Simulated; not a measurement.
`C[S][Sn]([F])([S]C)[S]C` → `CSSC` + `C[S][Sn][F]`  (stannylene formation by 1,1-elimination)

Isolated molecules relaxed with PBE0-D4/def2-TZVP; ΔE leaves out vibrations. CCSD(T)/CBS adds triple-zeta CCSD(T) − MP2 to the extrapolated MP2 energy (def2 sets, frozen cores). DFT in def2-TZVPP. HSE06 is defined as in plane-wave codes. def2 core potentials past Kr. For Sn outer-core shells are correlated without core-valence functions, which leaves a few kJ/mol of doubt a bond. Each species was taken in one conformer, which may not be the lowest.

```
             level  ΔE (kJ/mol)  difference from CCSD(T)/CBS
         r2SCAN-D4         99.9                        -15.4
           PBE0-D4        103.6                        -11.7
          HSE06-D4        103.2                        -12.1
            r2SCAN         94.1                        -21.2
       HF/def2-SVP        107.4                         -7.9
     HF/def2-TZVPP         94.2                        -21.1
SCS-MP2/def2-TZVPP        106.1                         -9.2
CCSD(T)/def2-TZVPP        113.1                         -2.2
     MP2/CBS(def2)        120.5                          5.2
    CCSD/CBS(def2)        110.9                         -4.4
       CCSD(T)/CBS        115.3                            0
```

Largest T1 diagnostic among the species: 0.016.

From PBE to PBE0 (25 % exact exchange), in def2-TZVPP and without D4, ΔE moves by +21.5 kJ/mol. In def2-TZVPP, CCSD(T) changes the Hartree–Fock value by +18.8 kJ/mol (the triples alone add +4.4 kJ/mol) and MP2 changes it by +24.0 kJ/mol.

CCSD(T)/CBS has its own doubt, a few kJ/mol and more with outer-core shells, so smaller differences from it don't rank the levels.

Wall times of runs on species here (7 to 17 atoms): CCSD(T)/def2-SVP single point (3 runs), 4.9 to 10 s each on 2 to 4 threads, plus one NVIDIA H100 GPU for one of the runs; PBE0-D4/def2-TZVP vibrational analysis (2 runs), 2.3 to 9.3 min each on 2 threads. The processor was AMD EPYC 7R13 (where recorded). Some hosts and some GPUs were shared, and the program was a development build.
